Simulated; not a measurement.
All-electron atom: Lu55+ in [Ne] 3s2 3p4. Method: Dirac Kohn-Sham, LDA (Slater exchange, Perdew-Wang correlation), spin-unpolarised, spherical densities, point nucleus; open shells fill j = l - 1/2 first; computed with a radial shooting solver on a logarithmic mesh with Libxc functionals.

Normalised radial functions P(r) = r R(r) (large component), r in bohr:

```
   r/bohr * 1s1/2 (the largest magnitude, 6.15, reaches the edge; | marks zero)
0.0007065 |          *
0.0008769 |            *
 0.001088 |              *
 0.001351 |                 *
 0.001676 |                    *
 0.002081 |                        *
 0.002582 |                            *
 0.003205 |                                *
 0.003977 |                                     *
 0.004936 |                                         *
 0.006127 |                                              *
 0.007604 |                                                  *
 0.009437 |                                                     *
  0.01171 |                                                      *
  0.01454 |                                                     *
  0.01804 |                                                  *
  0.02239 |                                            *
  0.02779 |                                    *
  0.03449 |                           *
   0.0428 |                  *
  0.05312 |          *
  0.06593 |    *
  0.08183 | *
   0.1016 |*
    0.126 *
   0.1564 *
   0.1942 *
    0.241 *
   0.2991 *
   0.3712 *
   0.4606 *
   0.5717 *
```

1s1/2: eigenvalue -67211 eV, 0 radial nodes, <r> = 0.0193 bohr, 90 % of the charge inside 0.0351 bohr.

Cost: the calculation behind this took 0.09 s on one thread of Arm Neoverse N1. The host was shared with other jobs.
